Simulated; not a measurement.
The same molecule with X = Ti, Zr, Hf. PBE0-D4/def2-TZVP geometries, multiplicity 1.

Elements past krypton have def2 core potentials. Scalar relativity is left out up to krypton.

```json
{"X": "Ti", "molecule": "`[CH3][Ti]([CH3])([Cl])[Cl]`", "mean X–C bond length / Å": "2.034", "mean X–Cl bond length / Å": "2.193", "HOMO–LUMO gap (ωB97M-V/def2-TZVPP) / eV": "10.58", "size of the dipole moment (B3LYP/def2-TZVPP) / D": "1.91", "HOMO energy (ωB97M-V/def2-TZVPP) / eV": "-10.83"}
{"X": "Zr", "molecule": "`[CH3][Zr]([CH3])([Cl])[Cl]`", "mean X–C bond length / Å": "2.190", "mean X–Cl bond length / Å": "2.343", "HOMO–LUMO gap (ωB97M-V/def2-TZVPP) / eV": "10.75", "size of the dipole moment (B3LYP/def2-TZVPP) / D": "1.67", "HOMO energy (ωB97M-V/def2-TZVPP) / eV": "-10.48"}
```

Question: Give the row for X = Hf, `[CH3][Hf]([CH3])([Cl])[Cl]`. (Estimate.)

Answer: the program gave:
```tsv
X	molecule	mean X–C bond length / Å	mean X–Cl bond length / Å	HOMO–LUMO gap (ωB97M-V/def2-TZVPP) / eV	size of the dipole moment (B3LYP/def2-TZVPP) / D	HOMO energy (ωB97M-V/def2-TZVPP) / eV
Hf	`[CH3][Hf]([CH3])([Cl])[Cl]`	2.190	2.344	11.14	1.47	-10.40
```

From Ti to Hf the mean X–C bond length isn't monotonic: highest at Zr, lowest at Ti; the mean X–Cl bond length rises at each step, by 0.151 Å in all; the HOMO–LUMO gap (ωB97M-V/def2-TZVPP) rises at each step, by 0.56 eV in all; the HOMO energy (ωB97M-V/def2-TZVPP) rises at each step, by 0.43 eV in all. Dipoles are sizes alone, and their direction can turn along the series.

Positive LUMOs are unbound, so they and the gaps depend on the basis.

B3LYP here is the variant with VWN-RPA as its local correlation; programs differ in this.

Wall times of runs on species here (11 atoms): PBE0-D4/def2-TZVPP single point (3 runs), 1.7 to 4.8 s each; B97M-V/def2-TZVPP single point (3 runs), 4 to 14 s each; wB97M-V/def2-TZVPP single point (3 runs), 6 to 18 s each; PBE0-D4/def2-TZVP relaxation (3 runs), 22 to 86 s each; PBE0-D4/def2-TZVP vibrational analysis (3 runs), 77 s to 3.3 min each. They ran on 4 threads of various AMD EPYC, Arm Neoverse and Intel Xeon processors. The hosts were shared with other jobs. The program was a development build.
